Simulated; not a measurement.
`O[SiH2][BH][ZnH]` + CH₃OH → `C[O][ZnH]` + `B[SiH2]O`  (cleavage of the Zn–B bond)

Isolated molecules relaxed with PBE0-D4/def2-TZVP; ΔE leaves out vibrations. CBS: MP2 limit from def2 TZ/QZ plus the TZ coupled-cluster correction, frozen cores. This one scheme is used for every species. DFT in def2-TZVPP. Scalar relativity is left out up to krypton. Each species was taken in one conformer, which may not be the lowest.

```csv
level,ΔE (eV)
PBE0-D4,-0.36
PBE,-0.39
r2SCAN,-0.49
HF/CBS(def2),-0.61
```

What does CCSD(T)/CBS give? (Best estimate.)

The calculation gave: -0.47 eV. The listed levels differ from it by 0.11, 0.08, -0.02, -0.14 eV.

Largest T1 diagnostic among the species: 0.017.

In def2-TZVPP, CCSD(T) changes the Hartree–Fock value by +0.10 eV (the triples alone add +0.01 eV) and MP2 by +0.04 eV.

Wall times of runs on species here: PBE0-D4/def2-TZVP vibrational analysis (3 runs), 29 to 59 s each. They ran on 2 threads of AMD EPYC 7R13 or Arm Neoverse V2 (where recorded). Some shared hosts; development build.
